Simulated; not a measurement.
Reactions of C2H6GeO, SMILES `[GeH3][CH]1CO1`.

Calculated with an electronic-structure code (gas phase, PBE0-D4/def2-TZVP geometries, no zero-point term in ΔE). CBS: MP2 limit from def2 TZ/QZ plus the TZ coupled-cluster correction, frozen cores. This one scheme is used for every species. DFT in def2-TZVPP. For Br, Ge outer-core shells are correlated without core-valence functions, which leaves a few kJ/mol of doubt a bond. Scalar relativity is left out up to krypton. Each species was taken in one conformer, which may not be the lowest.

```json
{"reaction": "`[GeH3][CH]1CO1` + `CN[SiH2]O` → `C[N]([GeH3])[SiH2]O` + `C1CO1`", "CCSD(T)/CBS(def2) (kJ/mol)": "?"}
{"reaction": "`[GeH3][CH]1CO1` + `NCCS` → `S[CH2][GeH3]` + `NCC1CO1`", "CCSD(T)/CBS(def2) (kJ/mol)": "-13"}
{"reaction": "`[GeH3][CH]1CO1` + `CCN` → `CC[NH][GeH3]` + `C1CO1`", "CCSD(T)/CBS(def2) (kJ/mol)": "-20"}
{"reaction": "`[GeH3][CH]1CO1` + HBr → `BrC1CO1` + GeH₄", "CCSD(T)/CBS(def2) (kJ/mol)": "28"}
{"reaction": "`[GeH3][CH]1CO1` + `CO[Si]1(F)CO1` → `F[Si]1([GeH3])CO1` + `COC1CO1`", "CCSD(T)/CBS(def2) (kJ/mol)": "107"}
{"reaction": "`[GeH3][CH]1CO1` + `OPO` → `O[P](O)[GeH3]` + `C1CO1`", "CCSD(T)/CBS(def2) (kJ/mol)": "-22"}
{"reaction": "`[GeH3][CH]1CO1` + `B[C](=C)[AlH2]` → `C=[C]([AlH2])[GeH3]` + `BC1CO1`", "CCSD(T)/CBS(def2) (kJ/mol)": "?"}
{"reaction": "`[GeH3][CH]1CO1` + H₂O → `[OH][GeH3]` + `C1CO1`", "CCSD(T)/CBS(def2) (kJ/mol)": "-34"}
{"reaction": "`[GeH3][CH]1CO1` + `[SiH3]SCS` → `[SiH3]S[CH2][GeH3]` + `SC1CO1`", "CCSD(T)/CBS(def2) (kJ/mol)": "-13"}
{"reaction": "`[GeH3][CH]1CO1` + `BNC` → `B[N](C)[GeH3]` + `C1CO1`", "CCSD(T)/CBS(def2) (kJ/mol)": "?"}
```

Question: Fill in the missing values. (Estimate.)

Answer: the program gave: `[GeH3][CH]1CO1` + `CN[SiH2]O` → `C[N]([GeH3])[SiH2]O` + `C1CO1`: -29.4 kJ/mol; `[GeH3][CH]1CO1` + `B[C](=C)[AlH2]` → `C=[C]([AlH2])[GeH3]` + `BC1CO1`: -8.2 kJ/mol; `[GeH3][CH]1CO1` + `BNC` → `B[N](C)[GeH3]` + `C1CO1`: -18.7 kJ/mol.

Largest T1 diagnostic: 0.014, for `O[P](O)[GeH3]`.

Wall times of runs on species here (2 to 14 atoms): PBE0-D4/def2-TZVPP single point (27 runs), 0.2 to 6 s each on 2 to 4 threads, plus one NVIDIA H100 GPU for one of the runs; PBE0-D4/def2-TZVP vibrational analysis (20 runs), 0.8 s to 3.5 min each on 2 to 4 threads, plus one NVIDIA H100 GPU for 2 of the runs. They ran on various AMD EPYC, Arm Neoverse and Intel Xeon processors (where recorded). Some hosts and some GPUs were shared, so the times are rough. The program was a development build.
